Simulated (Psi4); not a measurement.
Psi4 was given this input:
```
memory 2 GB

molecule mol {
-1 1
  C    -0.011093   -0.010052    0.658198
  Cl    0.000761    1.668324   -0.051984
  Cl    1.445327   -0.832289   -0.065826
  Cl   -1.442173   -0.832488   -0.114495
}

set basis def2-svp
set reference rks

energy('b3lyp')
print_variables()
```

**Question.** What nuclear repulsion energy does B3LYP/def2-SVP run with Psi4 1.11 give?

**Answer.** 247.7184 Eh

**Question.** Predict the number of basis functions from B3LYP/def2-SVP.

**Answer.** 68

**Question.** What is the computed total energy (B3LYP/def2-SVP)?

**Answer.** -1418.2526 Eh

A gas-phase anion may not be bound at this level; its values then depend on the basis.
